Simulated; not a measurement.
Q: Neutral oganesson, 118 electrons, occupied as [Rn] 5f14 6d10 7s2 7p6 (a chosen configuration; the ground configuration is not known). All-electron calculation, scalar-relativistic Kohn-Sham, r2SCAN, spin-polarised, spherical densities, finite nucleus; meta-GGA in the generalised Kohn-Sham scheme; Fermi nuclear charge, rms radius 6.14 fm (estimated from 0.836 A^(1/3) + 0.57 fm). Program: a radial shooting solver on a logarithmic mesh with Libxc functionals. Some entries of the table are withheld. Estimate them.

orbital,occ.,eigenvalue (eV),<r^2> (bohr^2)
1s,2,-222909.1,0.0001153
2s,2,-46723.49,(1)
2p,6,-33601.51,0.001858
3s,2,-12722.22,0.01097
3p,6,(2),0.01389
3d,10,-7363.507,0.01203
4s,2,-3758.628,0.04894
4p,6,-2634.451,0.06449
4d,10,-1918.807,0.06992
4f,14,-1286.031,0.06242
5s,2,-1041.546,0.1862
5p,6,-664.8172,0.2566
5d,10,-397.8129,0.3239
6s,2,-224.4161,0.7215
5f,14,-157.0759,0.4304
6p,6,-114.2573,1.121
6d,10,-37.0301,1.917
7s,2,-28.5837,3.639
7p,6,-7.4015,8.197

A: 
(1) 2s <r^2> (bohr^2): 0.001663
(2) 3p eigenvalue (eV): -9242.619

Run time: the calculation behind this needed 0.52 s on one thread (processor not recorded).
